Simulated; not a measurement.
`[AlH2][SiH]([SiH3])[SiH3]` + `C[NH][AlH2]` → `C[SiH]([SiH3])[SiH3]` + `[AlH2][NH][AlH2]`  (redistribution)

Gas-phase electronic energies from the program, PBE0-D4/def2-TZVP geometries. CBS: MP2 limit from def2 TZ/QZ plus the TZ coupled-cluster correction, frozen cores. Functionals use def2-TZVPP.

`[AlH2][SiH]([SiH3])[SiH3]`:

```xyz
13

Al    0.807    1.084   -2.083
Si    0.647    0.281    0.214
Si   -1.286    1.125    1.227
Si    0.420   -2.048    0.238
H     2.064    1.908   -2.597
H    -0.387    0.765   -3.080
H     1.826    0.653    1.052
H    -1.433    0.619    2.619
H    -2.474    0.698    0.439
H    -1.266    2.614    1.269
H     1.603   -2.710   -0.379
H    -0.787   -2.427   -0.546
H     0.265   -2.562    1.626
```

`C[NH][AlH2]`:

```xyz
9

C     0.700    0.249    1.039
N     0.152   -0.533   -0.048
Al   -0.983   -0.027   -1.306
H     1.793    0.324    0.989
H     0.440   -0.163    2.021
H     0.305    1.267    0.999
H     0.495   -1.482   -0.040
H    -1.413   -1.109   -2.380
H    -1.489    1.474   -1.273
```

`C[SiH]([SiH3])[SiH3]`:

Z-matrix (Å, degrees):
```
C
Si 1 1.883
H 1 1.092 2 110.7
H 1 1.092 2 110.7 3 120.1
H 1 1.092 2 110.7 3 -120.0
Si 2 2.340 1 111.2 3 -179.6
Si 2 2.340 1 111.1 3 59.5
H 2 1.493 1 109.9 3 -60.1
H 6 1.490 2 111.4 1 58.2
H 6 1.488 2 110.6 1 178.9
H 6 1.490 2 110.0 1 -61.5
H 7 1.488 2 110.6 1 -179.4
H 7 1.490 2 110.0 1 61.0
H 7 1.490 2 111.4 1 -58.7
```

`[AlH2][NH][AlH2]`:

Cartesian coordinates in Å:
```
Al -0.536 1.520 -0.191
N 0.205 -0.060 -0.568
Al 0.432 -1.489 0.478
H -1.093 1.740 1.274
H -0.607 2.625 -1.325
H 0.548 -0.161 -1.517
H 1.129 -2.779 -0.125
H -0.079 -1.395 1.973
```

```
             level  ΔE (kJ/mol)  difference from CCSD(T)/CBS
            PBE-D4       -136.3                         21.2
           PBE0-D4       -141.0                         16.5
              PBE0       -140.7                         16.8
    MP2/def2-TZVPP       -167.0                         -9.5
SCS-MP2/def2-TZVPP       -164.3                         -6.8
   CCSD/def2-TZVPP       -157.1                          0.4
     HF/def2-QZVPP       -162.6                         -5.1
SCS-MP2/def2-QZVPP       -165.6                         -8.1
     MP2/CBS(def2)       -168.3                        -10.8
    CCSD/CBS(def2)       -158.5                         -1.0
       CCSD(T)/CBS       -157.5                            0
```

Largest T1 diagnostic among the species: 0.014.

From PBE to PBE0 (25 % exact exchange), in def2-TZVPP and without D4, ΔE moves by −4.8 kJ/mol.

CCSD(T)/CBS has its own doubt, a few kJ/mol and more with outer-core shells, so smaller differences from it don't rank the levels.

Wall times of runs on species here (8 to 14 atoms): PBE-D4/def2-TZVPP single point (4 runs), 1.9 to 3.7 s each; PBE0-D4/def2-TZVPP single point (4 runs), 2.2 to 4.3 s each; MP2/def2-QZVPP single point (4 runs), 10 to 32 s each; PBE0-D4/def2-TZVP relaxation (4 runs), 11 to 54 s each; CCSD(T)/def2-TZVPP single point (4 runs), 14 s to 2 min each; PBE0-D4/def2-TZVP vibrational analysis (3 runs), 60 s to 3.7 min each. They ran on 2 to 4 threads of Arm Neoverse V2 or Intel Xeon at 2.8 GHz (where recorded). Some hosts were shared with other jobs. The program was a development build.
